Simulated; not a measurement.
`[AlH2]/[CH]=[CH]/[SnH3]` + NH₃ → `N/C=[CH]/[SnH3]` + `[AlH3]`  (substitution at a C–Al bond)

Gas-phase electronic energies from the program, PBE0-D4/def2-TZVP geometries. CBS: MP2 limit from def2 TZ/QZ plus the TZ coupled-cluster correction, frozen cores. This one scheme is used for every species. Double bonds are as drawn, so ΔE can hold a change between cis and trans. DFT in def2-TZVPP. B3LYP here is the variant with VWN-RPA as its local correlation; programs differ in this. Elements past krypton have def2 core potentials. For Sn outer-core shells are correlated without core-valence functions, which leaves a few kJ/mol of doubt a bond. One conformer a species, not always the lowest.

| level | ΔE (kJ/mol) | difference from CCSD(T)/CBS |
| --- | --- | --- |
| PBE-D4 | 32.8 | -13.8 |
| PBE0-D4 | 33.1 | -13.5 |
| B3LYP-D4 | 36.8 | -9.8 |
| r2SCAN | 34.5 | -12.1 |
| MP2/def2-TZVPP | 45.0 | -1.6 |
| CCSD(T)/def2-TZVPP | 45.2 | -1.4 |
| MP2/def2-QZVPP | 45.8 | -0.8 |
| SCS-MP2/def2-QZVPP | 44.2 | -2.4 |
| MP2/CBS(def2) | 46.5 | -0.1 |
| CCSD/CBS(def2) | 45.5 | -1.1 |
| CCSD(T)/CBS | 46.6 | 0 |

Largest T1 diagnostic among the species: 0.013.

In def2-TZVPP, CCSD(T) changes the Hartree–Fock value by +12.2 kJ/mol (the triples alone add +1.1 kJ/mol) and MP2 changes it by +12.0 kJ/mol.

CCSD(T)/CBS has its own doubt, a few kJ/mol and more with outer-core shells, so smaller differences from it don't rank the levels.

Wall times of runs on species here (4 to 11 atoms): PBE0-D4/def2-TZVPP single point (4 runs), 0.35 to 3.4 s each; B3LYP-D4/def2-TZVPP single point (4 runs), 0.5 to 6 s each; PBE0-D4/def2-TZVP relaxation (4 runs), 1.1 to 37 s each; CCSD(T)/def2-TZVPP single point (4 runs), 0.85 s to 3.4 min each. They ran on 2 to 4 threads of various AMD EPYC and Arm Neoverse processors (where recorded). Some hosts were shared, so the times are rough. The program was a development build.
